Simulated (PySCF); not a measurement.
C11H20.
Structure used (PBE0-D3(BJ)/def2-SVP), in Å, numbered top down from 1:
```xyz
31
C11H20 angstrom
C      3.3320    0.2484    1.4124
C      1.8447   -0.0497    1.2910
C      1.3006    0.1413   -0.1178
C      1.8524   -0.8507   -1.1534
C      0.8075   -0.9050   -2.2871
C     -0.3504   -0.0104   -1.8226
C     -0.2277    0.0468   -0.2909
C     -0.8897   -1.1813    0.3573
C     -2.3921   -0.8590    0.3668
C     -2.4890    0.6845    0.3163
C     -1.0396    1.1840    0.3310
H      3.9323   -0.4204    0.7758
H      3.6854    0.1233    2.4474
H      3.5571    1.2830    1.1063
H      1.6534   -1.0860    1.6193
H      1.2871    0.5989    1.9888
H      1.5761    1.1634   -0.4442
H      1.9659   -1.8417   -0.6822
H      2.8516   -0.5626   -1.5133
H      0.4656   -1.9385   -2.4506
H      1.2174   -0.5630   -3.2491
H     -0.2259    1.0105   -2.2217
H     -1.3330   -0.3681   -2.1667
H     -0.6558   -2.1257   -0.1588
H     -0.5255   -1.2847    1.3918
H     -2.8876   -1.2804    1.2545
H     -2.8952   -1.3065   -0.5041
H     -3.0782    1.0975    1.1487
H     -2.9927    1.0067   -0.6082
H     -0.7037    1.3411    1.3703
H     -0.9016    2.1392   -0.2004
```

The closed-shell ground state was solved at several levels (PySCF, density fitting, gas phase, non-relativistic).

```tsv
level	basis functions	HOMO (eV)	LUMO (eV)	gap (eV)	dipole (D)
B3LYP/def2-SVPD	380	-8.11	0.36	8.47	0.02
B3LYP/pcJ-1	497	-8.10	0.96	9.06	0.02
PBE0/pcSseg-1	287	-8.32	1.22	9.54	0.04
```

(1) What might HF/pcSseg-1 (287 basis functions) give for the same quantities?

(2) Over all these levels, which gives the widest orbital gap and which the narrowest?

(3) How far do the dipole and the HOMO energy spread over the levels?

## Answers

(1) HOMO -11.46 eV, LUMO 4.17 eV, gap 15.63 eV, dipole 0.04 D.

(2) HF/pcSseg-1 (Hartree–Fock, all exact exchange) has the widest, 15.63 eV, and B3LYP/def2-SVPD (global hybrid, 20 % exact exchange) the narrowest, 8.47 eV. Functional and basis both differ between the two, so the spread mixes both effects. The HOMO need not be the same orbital at Hartree–Fock and at DFT levels.

(3) The dipole runs from 0.02 to 0.04 D (mean 0.03 D) and the HOMO from -11.46 to -8.10 eV.

One conformer stands for the species.

Wall time of the runs with 31 atoms in the input: HF/pcSseg-1 NMR shielding, 18 s; PBE0/pcSseg-1 NMR shielding, 41 s; TDDFT B3LYP/def2-SVPD, 84 s; B3LYP/pcJ-1 indirect spin-spin coupling, 2.5 min. They ran on 2 threads of Intel Xeon 6975P-C. Each time covers all that its run computed. The hosts were shared, so the times are rough.
